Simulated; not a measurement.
Values are calculated unless marked as measured or tabulated.
Ac2+, configuration [Rn] 7s1 (the NIST ground configuration).

Level of theory: scalar-relativistic Kohn-Sham, LB94 model potential, spin-polarised, spherical densities, finite nucleus; open shells are filled with parallel spins first (spin-orbit coupling, left out, can overturn this in heavy ions); Fermi nuclear charge, rms radius 5.6697 fm (a radial shooting solver on a logarithmic mesh with Libxc functionals).

Energy parts (eV):
| part | energy |
|---|---|
| kinetic | 812703.56 |
| electron-nucleus | -1761249.45 |
| Hartree | 261543.16 |
(The LB94 potential has no energy functional, so no total or exchange-correlation energy is given.)

Orbitals (lengths in bohr, moments of r in powers of bohr; r(max) is where P^2 peaks; r(90%) holds 90 % of the orbital's charge):
| orbital | occ. | eigenvalue (eV) | <1/r> | r(max) | r(90%) | <r^2> |
|---|---|---|---|---|---|---|
| 1s up | 1 | -107340.2 | 115.8 | 0.008610 | 0.0264 | 0.0002865 |
| 1s down | 1 | -107340.2 | 115.8 | 0.008610 | 0.0264 | 0.0002865 |
| 2s up | 1 | -19854.61 | 27.28 | 0.05075 | 0.0937 | 0.004297 |
| 2s down | 1 | -19854.60 | 27.28 | 0.05075 | 0.0937 | 0.004297 |
| 2p up | 3 | -16691.59 | 23.20 | 0.04298 | 0.0908 | 0.003777 |
| 2p down | 3 | -16691.58 | 23.20 | 0.04298 | 0.0908 | 0.003777 |
| 3s up | 1 | -4974.350 | 10.08 | 0.1434 | 0.228 | 0.02752 |
| 3s down | 1 | -4974.341 | 10.08 | 0.1434 | 0.228 | 0.02752 |
| 3p up | 3 | -4088.225 | 8.921 | 0.1454 | 0.237 | 0.02914 |
| 3p down | 3 | -4088.217 | 8.921 | 0.1454 | 0.237 | 0.02914 |
| 3d up | 5 | -3276.357 | 8.313 | 0.1186 | 0.223 | 0.02421 |
| 3d down | 5 | -3276.349 | 8.313 | 0.1186 | 0.223 | 0.02421 |
| 4s up | 1 | -1251.879 | 4.371 | 0.3205 | 0.483 | 0.1288 |
| 4s down | 1 | -1251.870 | 4.371 | 0.3205 | 0.483 | 0.1288 |
| 4p up | 3 | -963.1016 | 3.876 | 0.3411 | 0.524 | 0.1492 |
| 4p down | 3 | -963.0945 | 3.876 | 0.3412 | 0.524 | 0.1492 |
| 4d up | 5 | -657.4009 | 3.505 | 0.3450 | 0.558 | 0.1637 |
| 4d down | 5 | -657.3944 | 3.505 | 0.3450 | 0.558 | 0.1637 |
| 4f up | 7 | -328.2789 | 3.162 | 0.3018 | 0.588 | 0.1676 |
| 4f down | 7 | -328.2715 | 3.162 | 0.3018 | 0.588 | 0.1676 |
| 5s up | 1 | -285.5196 | 1.957 | 0.6714 | 1.01 | 0.5660 |
| 5s down | 1 | -285.5057 | 1.957 | 0.6714 | 1.01 | 0.5661 |
| 5p up | 3 | -197.3842 | 1.687 | 0.7471 | 1.14 | 0.7226 |
| 5p down | 3 | -197.3823 | 1.687 | 0.7472 | 1.14 | 0.7227 |
| 5d up | 5 | -101.9533 | 1.379 | 0.8564 | 1.39 | 1.037 |
| 5d down | 5 | -101.9584 | 1.379 | 0.8565 | 1.39 | 1.037 |
| 6s up | 1 | -60.8853 | 0.8388 | 1.442 | 2.23 | 2.753 |
| 6s down | 1 | -60.9287 | 0.8362 | 1.443 | 2.24 | 2.776 |
| 6p up | 3 | -39.3600 | 0.6746 | 1.724 | 2.74 | 4.103 |
| 6p down | 3 | -39.6446 | 0.6668 | 1.732 | 2.78 | 4.203 |
| 6d up | 0 | -19.0753 | 0.4533 | 2.396 | 4.10 | 8.796 |
| 6d down | 0 | -20.0201 | 0.4424 | 2.455 | 4.15 | 9.065 |
| 7s up | 1 | -19.0664 | 0.3583 | 3.284 | 5.02 | 14.05 |
| 7s down | 0 | -20.2949 | 0.3601 | 3.297 | 4.96 | 13.83 |
| 7p up | 0 | -14.1235 | 0.2859 | 4.138 | 6.23 | 21.73 |
| 7p down | 0 | -15.1525 | 0.2955 | 4.086 | 6.06 | 20.70 |

The highest occupied level is 7s up at -19.066 eV. The configuration is held as typed, so some empty levels lie below it. The spin density at the nucleus is 205.4 e/bohr^3 (1s 0.9, 2s 0.3, 3s 0.1, 4s 0.2, 5s 0.6, 6s 6.4, 7s 196.8). Summed over all electrons, <r^2> = 65.97 bohr^2, which gives a Langevin (diamagnetic) susceptibility term of -52.2 x 10^-6 cm^3/mol. The density falls to 0.001 e/bohr^3 at r = 4.46 bohr.

Cost: the calculation behind this took 5.4 s (wall time) on one thread (processor not recorded).
